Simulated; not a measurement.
Reactions of `Cl[SiH2]BBr`.

Calculated with an electronic-structure code (gas phase, PBE0-D4/def2-TZVP geometries, no zero-point term in ΔE). CBS: MP2 limit from def2 TZ/QZ plus the TZ coupled-cluster correction, frozen cores. This one scheme is used for every species. For Br outer-core shells are correlated without core-valence functions, which leaves a few kJ/mol of doubt a bond. Scalar relativity is left out up to krypton. One conformer a species, not always the lowest.

Task: Order these by ΔE at CCSD(T)/CBS, lowest first. (Estimate.)
A. `Cl[SiH2]BBr` + `CC=N` → `C/C=N\[SiH2]Cl` + `BBr`
B. `Cl[SiH2]BBr` + NH₃ → `NBBr` + `[SiH3]Cl`
C. `Cl[SiH2]BBr` + `CN[SiH3]` → `CN([SiH3])[SiH2]Cl` + `BBr`
D. `Cl[SiH2]BBr` + `O[SiH2]O` → `O[SiH2]O[SiH2]Cl` + `BBr`
E. `Cl[SiH2]BBr` + `C=C=S` → `S=C=CBBr` + `[SiH3]Cl`

Result: B (-1.58 eV), D (-1.42 eV), C (-0.95 eV), E (-0.85 eV), A (-0.65 eV).

Largest T1 diagnostic: 0.017, for `C=C=S`.

Wall times of runs on species here: PBE0-D4/def2-TZVP vibrational analysis (12 runs), 7.5 s to 2.8 min each. They ran on 2 to 4 threads of various AMD EPYC, Arm Neoverse and Intel Xeon processors (where recorded). Some shared hosts; development build.
